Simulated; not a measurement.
The seaborgium ion Sg4+, 102 electrons, occupied as [Hg] 5f14 6p4 6d2 7d2 (not the ground configuration).

Calculated with a radial shooting solver on a logarithmic mesh with Libxc functionals: Dirac Kohn-Sham, OLYP, spin-unpolarised, spherical densities, finite nucleus; open shells fill j = l - 1/2 first; Fermi nuclear charge, rms radius 5.97 fm (estimated from 0.836 A^(1/3) + 0.57 fm).

Energy parts (hartree):
total: -40750.1165
kinetic: 54959.5448
electron-nucleus: -109673.9516
Hartree: 14603.3955
exchange-correlation: -639.1051

Orbitals (lengths in bohr, moments of r in powers of bohr; <r^-3> diverges for s and p1/2):
orbital	occ.	eigenvalue (hartree)	<r^2>	<r>	<r^4>	<r^-3>	small-component weight
1s1/2	2	-6069.492	0.0001705	0.01088	8.832e-08	-	1.79e-01
2s1/2	2	-1203.143	0.002446	0.04470	0.00001101	-	4.35e-02
2p1/2	2	-1168.948	0.001613	0.03523	5.924e-06	-	4.40e-02
2p3/2	4	-876.1148	0.002763	0.04757	0.00001508	59900	3.45e-02
3s1/2	2	-318.6710	0.01601	0.1176	0.0003929	-	1.52e-02
3p1/2	2	-302.3182	0.01410	0.1092	0.0003216	-	1.53e-02
3p3/2	4	-232.3977	0.02007	0.1312	0.0006315	15850	1.25e-02
3d3/2	4	-206.7838	0.01478	0.1122	0.0003847	2862	1.24e-02
3d5/2	6	-194.0227	0.01632	0.1183	0.0004599	1997	1.17e-02
4s1/2	2	-89.43485	0.07234	0.2527	0.007487	-	5.83e-03
4p1/2	2	-81.61254	0.07068	0.2487	0.007313	-	5.75e-03
4p3/2	4	-62.12807	0.09538	0.2897	0.01316	4519	4.67e-03
4d3/2	4	-49.88137	0.09152	0.2819	0.01276	790.0	4.44e-03
4d5/2	6	-46.55633	0.09878	0.2932	0.01479	532.8	4.21e-03
4f5/2	6	-30.41681	0.08659	0.2735	0.01279	142.1	3.86e-03
4f7/2	8	-29.46161	0.08984	0.2788	0.01371	130.0	3.76e-03
5s1/2	2	-23.28281	0.2870	0.5063	0.1147	-	2.12e-03
5p1/2	2	-19.91001	0.3013	0.5176	0.1284	-	2.02e-03
5p3/2	4	-14.58743	0.4062	0.6014	0.2336	1225	1.59e-03
5d3/2	4	-9.66516	0.4735	0.6460	0.3321	188.5	1.35e-03
5d5/2	6	-8.89055	0.5136	0.6729	0.3913	124.3	1.26e-03
6s1/2	2	-5.38980	1.270	1.068	2.259	-	5.73e-04
6p1/2	2	-4.26854	1.480	1.151	3.124	-	4.91e-04
5f5/2	6	-3.26775	0.8183	0.8352	1.166	21.74	8.21e-04
6p3/2	2	-3.25724	2.066	1.362	6.075	224.4	3.56e-04
5f7/2	8	-3.12755	0.8593	0.8556	1.290	19.45	7.86e-04
6d3/2	2	-1.92426	3.227	1.693	15.61	24.65	2.28e-04
6d5/2	0	-1.82406	3.516	1.768	18.51	16.13	2.10e-04
7d3/2	2	-0.83799	15.48	3.739	327.1	5.447	6.00e-05
7d5/2	0	-0.81516	16.26	3.829	361.0	3.796	5.87e-05

The highest occupied level is 7d3/2 at -22.803 eV. The configuration is held as typed, so some empty levels lie below it. The electron density at the nucleus is 2.054e+07 e/bohr^3.

Run time: the run behind this took 0.18 s on one thread (processor not recorded).
